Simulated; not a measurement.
Born–Oppenheimer molecular dynamics of CH₃AlOSi (7 atoms, charge 0, multiplicity 1). It starts from a relaxed structure.

Method: RKS PBE0-D4/cc-pVDZ.

| Quantity | Value |
| --- | --- |
| ensemble | NVE (velocity Verlet) |
| time step | 0.5 fs |
| steps asked | 150 |
| starting velocities drawn for | 1000 K |
| seed | 675682 |

Frames 5 fs apart, positions in Å, forces in eV/Å.

Velocities at 5 fs (Å/ps):

```
O 5.11 4.91 0.29
Si -0.37 -0.02 -1.48
C 4.62 2.89 -5.08
Al -2.56 -4.52 2.75
H -48.34 -1.04 29.75
H -7.00 13.33 -6.38
H -1.93 -2.98 0.38
```

```xyz
7
Properties=species:S:1:pos:R:3:forces:R:3 time_fs=5 energy_less_start_eV=0.337 T=481
O -1.310 -2.600 0.438 -0.72 -1.59 -0.21
Si -0.712 -1.103 0.542 1.35 2.12 -0.94
C 0.201 0.033 -0.407 -1.19 -2.04 0.73
Al 0.811 1.754 -0.087 1.13 1.61 -1.39
H -1.442 -3.155 -0.352 0.23 0.50 0.28
H 0.582 2.636 1.191 -0.04 0.10 0.31
H 1.685 2.489 -1.455 -0.76 -0.70 1.21
7
Properties=species:S:1:pos:R:3:forces:R:3 time_fs=10 energy_less_start_eV=0.261 T=597
O -1.289 -2.585 0.443 -0.82 -1.75 0.12
Si -0.708 -1.093 0.530 1.30 2.10 -1.00
C 0.211 0.025 -0.425 -1.19 -2.08 0.73
Al 0.803 1.740 -0.078 0.46 1.62 -0.05
H -1.674 -3.151 -0.244 0.29 0.48 0.06
H 0.544 2.703 1.185 0.01 -0.26 -0.01
H 1.598 2.399 -1.326 -0.04 -0.12 0.15
7
Properties=species:S:1:pos:R:3:forces:R:3 time_fs=15 energy_less_start_eV=0.324 T=501
O -1.279 -2.594 0.452 0.15 -0.35 0.88
Si -0.694 -1.067 0.511 -0.28 -0.35 -0.08
C 0.200 -0.021 -0.429 0.18 0.14 -0.10
Al 0.798 1.738 -0.069 -1.02 -0.08 1.59
H -1.846 -3.061 -0.155 -0.26 0.06 -0.54
H 0.507 2.715 1.185 0.01 -0.32 -0.03
H 1.527 2.304 -1.204 1.22 0.91 -1.73
7
Properties=species:S:1:pos:R:3:forces:R:3 time_fs=20 energy_less_start_eV=0.302 T=535
O -1.272 -2.612 0.469 -0.71 -0.16 -0.21
Si -0.682 -1.044 0.491 -1.89 -2.65 1.30
C 0.192 -0.064 -0.436 1.77 2.46 -1.33
Al 0.787 1.737 -0.051 0.49 0.03 -1.45
H -2.016 -2.897 -0.116 0.85 0.57 0.56
H 0.471 2.660 1.185 -0.05 0.03 0.28
H 1.663 2.362 -1.364 -0.46 -0.28 0.85
7
Properties=species:S:1:pos:R:3:forces:R:3 time_fs=25 energy_less_start_eV=0.305 T=530
O -1.270 -2.630 0.487 0.32 0.69 0.31
Si -0.684 -1.041 0.480 -0.96 -1.87 0.91
C 0.216 -0.064 -0.467 1.06 1.58 -0.72
Al 0.779 1.737 -0.043 0.77 0.27 -1.57
H -2.083 -2.650 -0.024 -0.44 -0.28 -0.23
H 0.427 2.602 1.239 0.01 0.01 0.08
H 1.726 2.380 -1.376 -0.74 -0.40 1.22
7
Properties=species:S:1:pos:R:3:forces:R:3 time_fs=30 energy_less_start_eV=0.296 T=544
O -1.269 -2.638 0.506 -1.03 0.84 -0.48
Si -0.694 -1.053 0.477 1.09 0.39 -0.49
C 0.260 -0.034 -0.510 -0.78 -0.85 0.69
Al 0.777 1.739 -0.046 -0.54 0.02 0.98
H -2.147 -2.465 0.079 0.45 -0.90 0.37
H 0.385 2.542 1.309 0.07 -0.17 -0.29
H 1.644 2.326 -1.143 0.73 0.66 -0.77
7
Properties=species:S:1:pos:R:3:forces:R:3 time_fs=35 energy_less_start_eV=0.320 T=506
O -1.279 -2.635 0.521 -0.15 0.48 -0.08
Si -0.695 -1.063 0.471 1.80 1.40 -1.22
C 0.289 -0.019 -0.542 -1.52 -1.91 1.18
Al 0.771 1.741 -0.044 -0.19 0.17 0.74
H -2.189 -2.469 0.232 -0.44 -0.71 -0.01
H 0.354 2.451 1.322 -0.05 0.05 -0.02
H 1.710 2.410 -1.053 0.56 0.52 -0.60
7
Properties=species:S:1:pos:R:3:forces:R:3 time_fs=40 energy_less_start_eV=0.291 T=552
O -1.294 -2.625 0.534 -0.49 0.33 -0.10
Si -0.682 -1.062 0.454 0.89 0.71 -1.02
C 0.291 -0.039 -0.550 -1.00 -1.11 0.87
Al 0.764 1.744 -0.035 1.28 0.68 -0.96
H -2.264 -2.635 0.395 0.50 -0.13 0.11
H 0.313 2.374 1.331 -0.12 0.26 0.22
H 1.887 2.602 -1.094 -1.06 -0.73 0.89
7
Properties=species:S:1:pos:R:3:forces:R:3 time_fs=45 energy_less_start_eV=0.196 T=698
O -1.314 -2.609 0.545 0.13 0.31 -0.02
Si -0.663 -1.055 0.430 -0.91 -1.09 0.20
C 0.274 -0.079 -0.543 0.42 0.84 -0.19
Al 0.767 1.753 -0.033 0.48 -0.11 -0.13
H -2.260 -2.842 0.588 0.51 0.52 -0.01
H 0.249 2.349 1.373 0.05 0.06 -0.24
H 1.849 2.645 -0.958 -0.67 -0.53 0.40
7
Properties=species:S:1:pos:R:3:forces:R:3 time_fs=50 energy_less_start_eV=0.460 T=292
O -1.330 -2.588 0.555 1.37 0.59 -0.37
Si -0.650 -1.058 0.407 -1.96 -2.08 1.28
C 0.264 -0.103 -0.540 1.47 2.15 -1.06
Al 0.772 1.760 -0.031 -1.86 -2.20 1.66
H -2.186 -2.940 0.776 -0.58 0.33 0.20
H 0.192 2.341 1.369 0.06 -0.02 -0.27
H 1.699 2.603 -0.766 1.49 1.23 -1.44
7
Properties=species:S:1:pos:R:3:forces:R:3 time_fs=55 energy_less_start_eV=0.237 T=634
O -1.333 -2.562 0.562 -0.46 -0.91 0.09
Si -0.653 -1.076 0.393 -0.66 -0.16 0.56
C 0.281 -0.089 -0.554 0.68 1.07 -0.36
Al 0.766 1.751 -0.019 0.06 -0.48 -0.22
H -2.138 -2.921 0.989 0.76 0.81 -0.30
H 0.146 2.334 1.312 -0.09 0.15 0.20
H 1.785 2.751 -0.821 -0.29 -0.49 0.03
7
Properties=species:S:1:pos:R:3:forces:R:3 time_fs=60 energy_less_start_eV=0.338 T=479
O -1.335 -2.546 0.566 -0.08 -1.48 -0.47
Si -0.661 -1.095 0.385 1.29 2.48 -0.71
C 0.311 -0.054 -0.576 -0.64 -0.85 0.66
Al 0.758 1.737 -0.006 0.73 0.83 -0.67
H -2.025 -2.764 1.188 -0.36 0.08 0.40
H 0.084 2.360 1.290 0.01 0.10 0.11
H 1.843 2.820 -0.900 -0.94 -1.15 0.69
```

Of the whole run (75 fs, mean temperature of the second half 557 K): The conserved energy stayed within 0.32 meV per atom of its start (net change 0.18 meV per atom), so the integration is sound. Over the second half the temperature averaged 0.56 of the 1000 K drawn at the start: a run that starts near a minimum puts about half its kinetic energy into the potential. A run of 0.075 ps of so small a system gives no equilibrium averages.

The run took 7 min on 1 thread of Intel(R) Xeon(R) Platinum 8259CL CPU @ 2.50GHz (Skylake/Cascade Lake), with other jobs on the host, peak memory 0.16 GiB.
